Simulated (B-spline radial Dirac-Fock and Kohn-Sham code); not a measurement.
Model: Dirac-Fock energy differences between relaxed states, corrected for Breit and QED terms. Program: a radial B-spline solver. Electron correlation is not included.

Question: An atom or ion in its tabulated ground configuration has these computed binding energies (the last is its least bound level). Which is it?

| level | binding energy (eV) |
| --- | --- |
| 1s | 34034.8 |
| 2s | 7058.6 |
| 2p3/2 | 6468.9 |
| 3s | 2724.2 |
| 3p | 2574.4 |

Answer: Te³⁷⁺: Z = 52 with 15 electrons, [Ne] 3s2 3p3. The hydrogen-like estimate √(E/Ry) = 50.0 for the K level lies 2.0 below Z (screening lowers it, relativity raises it); the outermost level, at 2574.4 eV, fixes the charge.

Question: Identify the element and charge state from the binding energies below (tabulated ground configuration; the least bound level is included).

| level | binding energy (eV) |
| --- | --- |
| L1 | 30523.8 |
| L2 | 29633.3 |
| L3 | 24402.3 |
| M1 | 11012.9 |
| M4 | 8752.5 |
| M5 | 8498.7 |
| N1 | 5431.7 |

Answer: Cf⁶⁸⁺: Z = 98 with 30 electrons, [Ar] 3d10 4s2.
